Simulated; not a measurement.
Single points on InEt2(nPr) (C7H17In).

```yaml
crystal:
  periodic: [false, false, false]
  atoms:
    - {symbol: In, position_ang: [0.190147, 0.514712, 0.423200]}
    - {symbol: C, position_ang: [2.407585, 0.513380, 0.375127]}
    - {symbol: C, position_ang: [3.027816, 0.537085, 1.779043]}
    - {symbol: H, position_ang: [2.736670, 1.395927, -0.213151]}
    - {symbol: H, position_ang: [2.737540, -0.387452, -0.184050]}
    - {symbol: H, position_ang: [4.140484, 0.538640, 1.745190]}
    - {symbol: H, position_ang: [2.728923, 1.438261, 2.356186]}
    - {symbol: H, position_ang: [2.732326, -0.346328, 2.384686]}
    - {symbol: C, position_ang: [-0.907035, 2.441303, 0.406861]}
    - {symbol: C, position_ang: [-1.003088, 3.051543, -0.998507]}
    - {symbol: H, position_ang: [-0.381773, 3.134459, 1.098016]}
    - {symbol: H, position_ang: [-1.917572, 2.267604, 0.832104]}
    - {symbol: H, position_ang: [-1.541253, 4.026035, -0.996809]}
    - {symbol: H, position_ang: [-0.002985, 3.243646, -1.442738]}
    - {symbol: H, position_ang: [-1.548950, 2.392159, -1.706918]}
    - {symbol: C, position_ang: [-0.911554, -1.407297, 0.408154]}
    - {symbol: C, position_ang: [-1.007395, -2.025679, -0.995168]}
    - {symbol: C, position_ang: [-1.765701, -3.359342, -1.022010]}
    - {symbol: H, position_ang: [-1.926611, -1.232996, 0.825674]}
    - {symbol: H, position_ang: [-0.394390, -2.107030, 1.100799]}
    - {symbol: H, position_ang: [0.012358, -2.183132, -1.414409]}
    - {symbol: H, position_ang: [-1.507358, -1.316741, -1.694052]}
    - {symbol: H, position_ang: [-2.805205, -3.233155, -0.652786]}
    - {symbol: H, position_ang: [-1.820157, -3.785783, -2.045690]}
    - {symbol: H, position_ang: [-1.272821, -4.109819, -0.368771]}
basis:
  gaussian: {orbitals: def2-TZVP, initial_orbitals: start.molden}
hamiltonian: {xc: pbe}
correlation: {method: rpa}
scf: {omitted_lower_state_checks: [starts]}
```

The file start.molden holds the orbitals of an earlier run on this structure, at another level or in another basis.

```sh
$ dft run in.yaml --threads 4 --pin off --events-out ev --progress --plain --max-ram 6963MiB
```

Shortened log:

```
Functional definition: PBE
2715 factors; integrals over basis functions are off by at most 1.4e-3 eV
mean field evaluation 1: about -12701.5716 eV, gradient 1.1e1 eV
mean field evaluation 2: about -12701.7522 eV, gradient 1.7e-1 eV
mean field evaluation 4: about -12701.7398 eV, gradient 3.4e-4 eV
mean field -12701.73981250 eV, -466.7803285609 hartree, gradient 4.5e-6 eV, S^2 0.000000; 0 other end points of the search recorded, 0 dependent functions left out
11 core orbitals not correlated: weight in the atoms' cores, before any rotation towards them, 1.000 or more for the frozen orbitals, at most 0.000 for the correlated occupied ones
reference -12630.18207426 eV, -464.1506301840 hartree; 29, 29 occupied and 329, 329 virtual orbitals, 2715 factors
Total energy: -12696.74790924 eV, -466.5968794998 hartree
Checks for a lower state left out: starts
```

Run time 21 s (4 threads of Arm Neoverse V2 on a shared host), peak host memory 1.7 GiB.

The first input with `hamiltonian: {xc: {name: CAM-B3LYP}, dispersion: d4}`, `output: {orbitals: {seedname: orbitals}}` and without the key `correlation` (abridged; 11 s):

```
Functional definition: CAM-B3LYP
mean field -12707.35668128 eV, -466.9867446814 hartree, gradient 2.5e-5 eV, S^2 0.000000
Total energy: -12707.80306690 eV, -467.0031490501 hartree
Checks for a lower state left out: starts
```

The first input with `hamiltonian: {xc: pbe, dispersion: d4}`, `output: {orbitals: {seedname: orbitals}}` and without the key `correlation` (abridged; 4.7 s):

```
Functional definition: PBE
mean field -12701.74000736 eV, -466.7803357220 hartree, gradient 1.0e-5 eV, S^2 0.000000
Total energy: -12702.24881237 eV, -466.7990339612 hartree
Checks for a lower state left out: starts
```

The first input with `hamiltonian: {xc: r2scan, dispersion: d4}`, `output: {orbitals: {seedname: orbitals}}` and without the key `correlation` (abridged; 9.5 s):

```
Functional definition: r2SCAN
mean field -12709.66370644 eV, -467.0715262921 hartree, gradient 8.9e-6 eV, S^2 0.000000
Total energy: -12709.80499250 eV, -467.0767184592 hartree
Checks for a lower state left out: starts
```

Geometry: PBE-D4/def2-SVP.

In the def2 sets In takes a core potential; there is no spin–orbit coupling. Correlated methods freeze 11 core orbitals; core or outer-core shells of In are correlated, in sets that lack core-valence functions.
